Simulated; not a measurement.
Results of a calculation; reference values are marked as such.
Task: All-electron atom: the einsteinium ion Es10+ in [Hg] 5f7 6p2. Code: a radial shooting solver on a logarithmic mesh with Libxc functionals. Model: non-relativistic Kohn-Sham, PBE, spin-polarised, spherical densities, point nucleus; open shells are filled with parallel spins first (spin-orbit coupling, left out, can overturn this in heavy ions); relativity is left out, which matters for an element this heavy. Some entries of the table are withheld. Estimate them.

orbital,occ.,eigenvalue (eV),<1/r> (bohr^-1),<r^2> (bohr^2)
1s up,1,-117149.7,98.44,0.0003113
1s down,1,-117149.6,98.44,0.0003113
2s up,1,-20755.42,23.42,0.004753
2s down,1,-20755.22,23.42,0.004753
2p up,3,-20136.63,23.47,0.003483
2p down,3,-20136.46,23.47,0.003483
3s up,1,-5475.908,9.283,0.02831
3s down,1,-5474.130,9.283,0.02831
3p up,3,-5168.231,9.252,0.02573
3p down,3,-5166.571,9.253,0.02573
3d up,5,-4593.220,9.212,0.01933
3d down,5,-4591.974,9.213,0.01932
4s up,1,-1550.266,4.269,0.1239
4s down,1,-1549.508,4.270,0.1238
4p up,3,-1404.469,4.197,0.1234
4p down,3,-1403.655,4.198,0.1233
4d up,5,-1131.640,4.059,0.1201
4d down,5,-1130.685,4.059,0.1200
4f up,7,-750.8558,3.850,0.1079
4f down,7,-749.4209,3.850,0.1078
5s up,1,-462.6800,2.040,0.4974
5s down,1,-457.0719,2.047,0.4949
5p up,3,-403.0896,1.956,0.5329
5p down,3,-397.3114,1.963,0.5300
5d up,5,-296.8727,1.773,0.6280
5d down,5,-290.7530,1.781,0.6239
6s up,1,(1),0.9815,1.964
6s down,1,(2),0.9702,2.003
5f up,7,-167.9509,1.420,(3)
5f down,0,-161.3695,1.425,(4)
6p up,2,-155.1509,0.9193,2.222
6p down,0,-149.4996,0.9048,2.281

Result: 
(1) 6s up eigenvalue (eV): -176.0770
(2) 6s down eigenvalue (eV): -170.0174
(3) 5f up <r^2> (bohr^2): 0.9397
(4) 5f down <r^2> (bohr^2): 0.9399

The run behind this took 0.33 s of wall time on one thread (processor not recorded).
